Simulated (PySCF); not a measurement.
Cartesian coordinates (Å):
```xyz
13

Fe    -0.0012    -0.0002    -0.0045
O      2.6023     1.4762    -0.4028
C      1.6329     0.9265    -0.2547
O      1.3173    -2.5662    -0.8956
C      0.8264    -1.6108    -0.5638
O     -2.6046    -1.4768     0.3947
C     -1.6353    -0.9269     0.2459
O      0.7734    -0.5945     2.8528
C      0.4849    -0.3731     1.7889
O     -0.7757     0.5936    -2.8619
C     -0.4874     0.3726    -1.7980
O     -1.3198     2.5660     0.8861
C     -0.8289     1.6104     0.5546
```
Charge +2, spin multiplicity 1.

Question: What is the computed HOMO–LUMO gap, charge on the central atom (Mulliken) and charge on the central atom (meta-Löwdin) (TPSSh-D3(BJ)/def2-TZVP // r2SCAN-D4/def2-SVP run with PySCF 2.14.0)?

Answer: 
| Item | Value |
|---|---|
| HOMO–LUMO gap | 6.11 eV |
| charge on the central atom (Mulliken) | -0.20 e |
| charge on the central atom (meta-Löwdin) | 0.66 e |
